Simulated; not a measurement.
C2H7B2N, relaxed with RKS PBE-D4/def2-SVP from a rough embedded geometry. The force threshold is 0.03 eV/Å; the program also tests the step.

Total charge 0; spin multiplicity 1. The bonds changed during the relaxation, so this is another structure than the one it started from.

Start:

```xyz
12

B     0.246   -1.497   -0.144
C    -0.075   -0.017    0.072
N    -0.974    0.312    1.144
B    -0.253    0.966   -1.272
C     1.009    0.979   -0.156
H    -0.312   -2.173   -1.011
H     0.829   -2.135    0.664
H    -1.922   -0.159    0.946
H    -0.644   -0.042    2.051
H    -0.784    1.284   -2.196
H     1.942    0.585   -0.561
H     0.938    1.896    0.462
```

```csv
step,energy (eV),largest force (eV/Å),largest move (Å)
1,-5016.3154,5.405,0.000
2,-5016.9581,2.324,0.132
3,-5017.1574,1.011,0.200
4,-5017.2074,0.282,0.152
5 (rejected),-5017.1933,0.751,0.200
6,-5017.2285,0.163,0.098
7,-5017.2500,0.167,0.096
8,-5017.2934,0.271,0.146
9,-5017.3660,0.529,0.195
10,-5017.4850,0.366,0.195
11,-5017.5857,0.306,0.200
13,-5017.7089,0.600,0.195
15,-5018.0049,0.823,0.195
17,-5018.5736,0.972,0.195
19,-5018.6954,0.352,0.095
21,-5018.8097,0.409,0.150
23,-5018.9545,0.641,0.200
25,-5018.9829,1.324,0.200
27,-5019.0437,0.325,0.053
29,-5019.0538,0.215,0.036
31,-5019.0560,0.106,0.026
33,-5019.0577,0.228,0.011
35 (rejected),-5019.0539,0.687,0.090
37,-5019.0750,0.236,0.049
39,-5019.0769,0.030,0.022
41,-5019.0770,0.010,0.007
```

End:

```xyz
12

B    -0.190   -1.323   -0.394
C     0.089   -0.180    0.548
N    -0.621    0.163    1.669
B    -0.027    0.124   -1.263
C     0.912    0.840   -0.177
H     0.598   -1.095   -1.448
H    -0.757   -2.388   -0.412
H    -1.439   -0.390    1.926
H    -0.655    1.144    1.949
H    -0.606    0.552   -2.238
H     1.998    0.657   -0.240
H     0.696    1.897    0.080
```

It took 45 s on 4 threads of an Arm Neoverse V1 on a shared host, with 0.14 GiB of host memory at the peak.
